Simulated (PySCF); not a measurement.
Geometry (Å), X unknown:
| atom | x | y | z |
| --- | --- | --- | --- |
| X1 | 0.06 | 0.18 | -0.33 |
| C2 | 0.97 | -1.23 | -1.78 |
| C3 | -1.84 | 0.93 | -1.20 |
| C4 | 1.44 | 1.91 | -0.09 |
| O5 | -0.25 | -0.70 | 1.37 |
| Si6 | -0.53 | -1.46 | 2.82 |
| H7 | 2.05 | -1.37 | -1.60 |
| H8 | 0.87 | -0.83 | -2.81 |
| H9 | 0.51 | -2.23 | -1.77 |
| H10 | -2.15 | 1.89 | -0.73 |
| H11 | -2.68 | 0.22 | -1.08 |
| H12 | -1.71 | 1.12 | -2.28 |
| H13 | 1.18 | 2.69 | -0.83 |
| H14 | 1.41 | 2.38 | 0.91 |
| H15 | 2.48 | 1.60 | -0.29 |
| H16 | 0.76 | -1.92 | 3.41 |
| H17 | -1.19 | -0.52 | 3.76 |
| H18 | -1.42 | -2.65 | 2.60 |

Total charge 0, multiplicity 1, PBE0-D3(BJ)/def2-SVP geometry.

GIAO shieldings of the other atoms, PBE0, x2c-TZVPall-2c with free s on X and pcSseg-1 elsewhere, two-component X2C with screened spin–orbit coupling, gas phase (PySCF).

```csv
atoms,spin-free (ppm),with spin–orbit (ppm)
Si6,391.1,405.6
O5,76.0,68.7
C2/C3/C4,145.5,136.1
H7/H8/H9/H10/H11/H12/H13/H14/H15,30.49,30.57
H16/H17/H18,26.01,25.89
```

The difference holds spin–orbit coupling and the nuclei's own spin-dependent field terms, which count from fluorine on.

Question: What is X, and roughly what is its own shielding with spin–orbit coupling?

Answer: X is zirconium (Zr); σ = 128 ppm at X1. The compound is (Me)3Zr-O-SiH3.

Of two timed runs behind this (inputs of 18 atoms), the shorter needed 77 s of wall time and the longer 3.9 min, on one thread of AMD EPYC 7B13. The hosts were shared, so the times are rough.
